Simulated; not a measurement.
Results of a calculation; reference values are marked as such.
Species: Ca3+. Configuration: [Ne] 3s2 3p5 (the NIST ground configuration).

Level of theory: scalar-relativistic Kohn-Sham, PBE, spin-unpolarised, spherical densities, finite nucleus; Fermi nuclear charge, rms radius 3.4776 fm (a radial shooting solver on a logarithmic mesh with Libxc functionals).

Energy parts (eV):
total: -18443.172
kinetic: 18570.455
electron-nucleus: -43231.085
Hartree: 7170.940
exchange-correlation: -953.482

Orbitals (lengths in bohr, moments of r in powers of bohr; <r^-3> diverges for s and p1/2; r(max) is where P^2 peaks; r(90%) holds 90 % of the orbital's charge):
[
 {"orbital": "1s", "occ.": "2", "eigenvalue (eV)": "-3986.081", "r(max)": "0.05028", "r(90%)": "0.137", "<r^2>": "0.007943", "<r^-3>": "-"},
 {"orbital": "2s", "occ.": "2", "eigenvalue (eV)": "-450.0380", "r(max)": "0.2998", "r(90%)": "0.567", "<r^2>": "0.1569", "<r^-3>": "-"},
 {"orbital": "2p", "occ.": "6", "eigenvalue (eV)": "-370.5295", "r(max)": "0.2465", "r(90%)": "0.540", "<r^2>": "0.1326", "<r^-3>": "187.3"},
 {"orbital": "3s", "occ.": "2", "eigenvalue (eV)": "-79.3437", "r(max)": "0.9816", "r(90%)": "1.67", "<r^2>": "1.449", "<r^-3>": "-"},
 {"orbital": "3p", "occ.": "5", "eigenvalue (eV)": "-59.6673", "r(max)": "1.025", "r(90%)": "1.84", "<r^2>": "1.696", "<r^-3>": "21.70"},
 {"orbital": "3d", "occ.": "0", "eigenvalue (eV)": "-30.9160", "r(max)": "1.098", "r(90%)": "2.37", "<r^2>": "2.567", "<r^-3>": "1.615"},
 {"orbital": "4s", "occ.": "0", "eigenvalue (eV)": "-23.9006", "r(max)": "2.615", "r(90%)": "4.06", "<r^2>": "9.004", "<r^-3>": "-"}
]

The highest occupied level is 3p at -59.667 eV. For comparison, the ionisation energy in NIST's Atomic Spectra Database is 67.273 eV (semi-empirical). In exact Kohn-Sham theory the highest level is minus the ionisation energy, but local and semilocal functionals leave it too shallow, through self-interaction and a potential that decays too fast; potentials with the right tail come closer. Summed over all electrons, <r^2> = 12.50 bohr^2, which gives a Langevin (diamagnetic) susceptibility term of -9.9 x 10^-6 cm^3/mol. The density falls to 0.001 e/bohr^3 at r = 2.81 bohr.

Beside tabulated values, note that spin-unpolarised runs miss the spin-polarisation part of the exchange energy of open shells.

Cost: the run behind this took 0.13 s on one thread (processor not recorded).
